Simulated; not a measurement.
Consider the formal exchange of groups at a Zn–N bond: `[NH2][Zn][SH]` + CH₃OH → `O[CH2][Zn][SH]` + NH₃.

Computed with an electronic-structure code on PBE0-D4/def2-TZVP structures; ΔE is electronic, products minus reactants. CCSD(T)/CBS is the MP2 limit (def2-TZVPP, def2-QZVPP) plus CCSD(T) − MP2 in def2-TZVPP, frozen cores. This one scheme is used for every species. Functionals use def2-TZVPP. Scalar relativity is left out up to krypton. One conformer a species, not always the lowest.

| level | ΔE (kJ/mol) | difference from CCSD(T)/CBS |
| --- | --- | --- |
| PBE-D4 | 40.3 | -13.6 |
| PBE0-D4 | 46.3 | -7.6 |
| ωB97M-V | 48.9 | -5.0 |
| PBE0 | 47.2 | -6.7 |
| HF/def2-TZVPP | 65.2 | 11.3 |
| MP2/def2-TZVPP | 56.1 | 2.2 |
| SCS-MP2/def2-TZVPP | 57.7 | 3.8 |
| CCSD/def2-TZVPP | 55.5 | 1.6 |
| MP2/def2-QZVPP | 57.2 | 3.3 |
| CCSD/CBS(def2) | 56.0 | 2.1 |
| CCSD(T)/CBS | 53.9 | 0 |

Largest T1 diagnostic among the species: 0.015.

From PBE to PBE0 (25 % exact exchange), in def2-TZVPP and without D4, ΔE moves by +5.9 kJ/mol. In def2-TZVPP, CCSD(T) changes the Hartree–Fock value by −11.8 kJ/mol (the triples alone add −2.0 kJ/mol) and MP2 changes it by −9.0 kJ/mol.

CCSD(T)/CBS has its own doubt, a few kJ/mol, so smaller differences from it don't rank the levels.

Wall-clock times of runs on species here (4 to 8 atoms): PBE0-D4/def2-TZVPP single point (4 runs), 0.46 to 3 s each on 2 to 4 threads; CCSD(T)/def2-QZVPP single point (2 runs), 10 to 87 s each on 2 threads. They ran on various AMD EPYC and Arm Neoverse processors (where recorded). Some hosts were shared with other jobs. The program was a development build.
